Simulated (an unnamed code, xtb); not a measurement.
Relative energy of two isomers of C5H4OS2

Structure I: `Oc1csccc1=S`, a singlet. Structure II: `O=c1ccscc1S`, a singlet. Both are isolated molecules in the gas phase, relaxed with r2SCAN-D4/def2-SVP; the shapes shown needn't be the lowest conformers.

I (Å):

```json
{"atom": "C", "x (Å)": "0.0313", "y (Å)": "1.1092", "z (Å)": "-0.8733"}
{"atom": "C", "x (Å)": "1.0890", "y (Å)": "0.8874", "z (Å)": "-1.7260"}
{"atom": "C", "x (Å)": "1.7638", "y (Å)": "-1.1273", "z (Å)": "-0.1081"}
{"atom": "C", "x (Å)": "0.6671", "y (Å)": "-0.7720", "z (Å)": "0.6313"}
{"atom": "C", "x (Å)": "-0.2223", "y (Å)": "0.3035", "z (Å)": "0.3223"}
{"atom": "O", "x (Å)": "-0.8146", "y (Å)": "2.0962", "z (Å)": "-1.1258"}
{"atom": "S", "x (Å)": "2.2672", "y (Å)": "-0.3437", "z (Å)": "-1.5400"}
{"atom": "S", "x (Å)": "-1.5585", "y (Å)": "0.7080", "z (Å)": "1.2558"}
{"atom": "H", "x (Å)": "-1.4747", "y (Å)": "2.0394", "z (Å)": "-0.3684"}
{"atom": "H", "x (Å)": "1.2270", "y (Å)": "1.5233", "z (Å)": "-2.6045"}
{"atom": "H", "x (Å)": "2.4061", "y (Å)": "-1.9633", "z (Å)": "0.1835"}
{"atom": "H", "x (Å)": "0.4442", "y (Å)": "-1.3505", "z (Å)": "1.5326"}
```

II (Å):

```xyz
12

C     0.3744    0.1993   -1.3765
C     0.1652    1.5687   -0.9437
C     0.2273    2.0174    0.3407
C     0.7816   -0.5171    1.0039
C     0.6852   -0.8134   -0.3289
O     0.3002   -0.1272   -2.5664
S     0.5679    1.0410    1.7081
S     0.9212   -2.4335   -0.9399
H    -0.0606    2.2804   -1.7436
H     0.0570    3.0697    0.5899
H     1.0119   -1.2885    1.7453
H     0.6855   -1.9497   -2.2054
```

Problem. Estimate which is lower in electronic energy at CCSD(T)/def2-SVP + ΔMP2/def2-TZVPP, and by roughly how much.

Solution. Not settled: CCSD(T)/def2-SVP + ΔMP2/def2-TZVPP gives E(II) − E(I) = +0.065 eV, but this leans on the basis-set step: CCSD(T) alone gives −0.038 eV.

The same difference at several levels:

```json
{"level": "GFN2-xTB", "geometry": "GFN2-xTB", "E(II) − E(I) (eV)": "+0.127", "departure from the last row (eV)": "+0.062", "job, with rough time for the two": "optimisation"}
{"level": "HF/STO-3G", "geometry": "GFN2-xTB", "E(II) − E(I) (eV)": "−0.492", "departure from the last row (eV)": "−0.557", "job, with rough time for the two": "single point, 0.38 s"}
{"level": "r2SCAN-D4/def2-SVP//GFN2-xTB", "geometry": "GFN2-xTB", "E(II) − E(I) (eV)": "+0.119", "departure from the last row (eV)": "+0.054", "job, with rough time for the two": "single point, 3.6 s"}
{"level": "r2SCAN-D4/def2-SVP", "geometry": "r2SCAN-D4/def2-SVP", "E(II) − E(I) (eV)": "+0.129", "departure from the last row (eV)": "+0.063", "job, with rough time for the two": "optimisation, 26 s"}
{"level": "HF/def2-SVP", "geometry": "r2SCAN-D4/def2-SVP", "E(II) − E(I) (eV)": "−0.102", "departure from the last row (eV)": "−0.167", "job, with rough time for the two": "part of the CCSD(T) run"}
{"level": "MP2/def2-SVP", "geometry": "r2SCAN-D4/def2-SVP", "E(II) − E(I) (eV)": "+0.048", "departure from the last row (eV)": "−0.017", "job, with rough time for the two": "part of the CCSD(T) run"}
{"level": "CCSD(T)/def2-SVP", "geometry": "r2SCAN-D4/def2-SVP", "E(II) − E(I) (eV)": "−0.038", "departure from the last row (eV)": "−0.103", "job, with rough time for the two": "single point"}
{"level": "CCSD(T)/def2-SVP + ΔMP2/def2-TZVPP", "geometry": "r2SCAN-D4/def2-SVP", "E(II) − E(I) (eV)": "+0.065", "departure from the last row (eV)": "", "job, with rough time for the two": "single point, 59 s"}
```

As drawn, II has 1 C=O, 1 C–S, 1 S–H in place of 1 C–O, 1 C=S, 1 O–H.

HF/STO-3G, HF/def2-SVP, CCSD(T)/def2-SVP put the two in the other order. The largest departure from CCSD(T)/def2-SVP + ΔMP2/def2-TZVPP is that of HF/STO-3G, 0.557 eV. The last row adds to CCSD(T) the change of the MP2 difference between the two basis sets, here +0.103 eV.

With thermal terms from frequencies at re-optimised GFN2-xTB minima (ideal gas, soft modes damped towards free rotors, one conformer each, 298.15 K, 1 atm): on the last row, ΔE + ΔZPE = −0.006, ΔH = −0.002, ΔG = −0.010 eV.

The correlated steps freeze 16 core orbitals. Programs: unnamed code, xtb 6.7.1; the last row on 4 threads of Arm Neoverse V2 on a shared host.

Wall-clock times with 12 atoms in the input: unnamed code (10 runs), 0.18 to 22 s each. They ran on 4 threads of Arm Neoverse V2. The times give a sense of scale. The machines were shared with other jobs. The unnamed code was a development build.
